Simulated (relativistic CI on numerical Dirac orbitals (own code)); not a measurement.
# Md2+: 5d photoemission

Computed with this model: Dirac-Coulomb-Breit CI, separate exchange-only KLI orbitals for each configuration, QED by a radiative potential, valence Slater integrals scaled by 0.7, multiplet model of photoemission in the sudden approximation; configurations [Rn] 5f13 → [Xe] 4f14 5d9 5f13 6s2 6p6; 80 K; Lorentzian 0.8 eV and Gaussian 0.6 eV FWHM. Energies are those of the free ion, without screening or charge transfer. The energies are binding energies and can lie tens of eV above those of solids. S is read from ⟨S²⟩ = S(S + 1).

Field parameters in Wybourne normalisation; cubic f-shell fields have B⁴₄ = √(5/14) B⁴₀ and B⁶₄ = −√(7/2) B⁶₀. The field is a parameter set, without covalency.

free ion: ground-state S = 0.50, centroid 171.05 eV. Peaks (eV, height): 161.7 (100), 164.4 (37), 165.8 (56), 168.1 (78), 180.1 (75), 183.0 (68).

Oh, B40 = -3430, B60 = 990 cm⁻¹: ground-state S = 0.50, centroid 171.05 eV. Peaks (eV, height): 161.7 (100), 164.4 (34), 165.9 (53), 168.1 (71), 180.2 (78), 183.1 (62).

Strongest unbroadened transitions for Oh, B40 = -3430, B60 = 990 cm⁻¹:

```
Energy (eV)  Relative strength
     161.61               39.9
     161.63              100.0
     161.64               85.7
     162.45               44.4
     162.46               66.1
     164.39               55.4
     165.78               41.3
     165.81               28.8
     167.75               81.2
     168.45               41.8
     179.96               66.9
     180.00               45.8
     180.01               42.7
     180.68               68.8
     180.73               36.2
     181.70               62.8
     183.08               96.2
     183.10               57.4
```
